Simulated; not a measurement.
Cm2+, configuration [Rn] 5f8.

Calculated with a radial shooting solver on a logarithmic mesh with Libxc functionals: scalar-relativistic Kohn-Sham, r2SCAN, spin-unpolarised, spherical densities, finite nucleus; meta-GGA in the generalised Kohn-Sham scheme; Fermi nuclear charge, rms radius 5.8153 fm; hard spherical wall at 2 bohr.

Energy parts (eV):
| part | energy |
|---|---|
| total | -848704.93 |
| kinetic | 1017764.52 |
| electron-nucleus | -2170611.07 |
| Hartree | 318133.51 |
| exchange-correlation | -13991.89 |

Orbitals (lengths in bohr, moments of r in powers of bohr):
orbital  occ.  eigenvalue (eV)       <r^4>
1s          2        -128786.3   1.559e-07
2s          2        -24477.38  0.00002087
2p          6        -20016.98  0.00001987
3s          2        -6242.955   0.0007332
3p          6        -5013.313   0.0009050
3d         10        -4010.719   0.0007047
4s          2        -1603.879     0.01451
4p          6        -1201.991     0.02057
4d         10        -818.8130     0.02567
4f         14        -421.8924     0.02802
5s          2        -332.5134      0.2601
5p          6        -208.2369      0.4427
5d         10         -83.0256      0.8519
5f          8          33.4810       1.847
6s          2         -18.8272       2.871
6p          6          25.2358       3.446
6d          0          85.2516       3.816
7s          0         183.6498       4.052
7p          0         243.4678       3.981

The highest occupied level is 5f at 33.481 eV. The pressure on the wall is 21400 GPa. The electron density at the nucleus is 9.647e+06 e/bohr^3 (large components only). Summed over all electrons, <r^2> = 38.64 bohr^2, which gives a Langevin (diamagnetic) susceptibility term of -30.6 x 10^-6 cm^3/mol. The density falls to 0.001 e/bohr^3 at r = 1.97 bohr.

The run behind this needed 0.14 s (wall time) on one thread (processor not recorded).
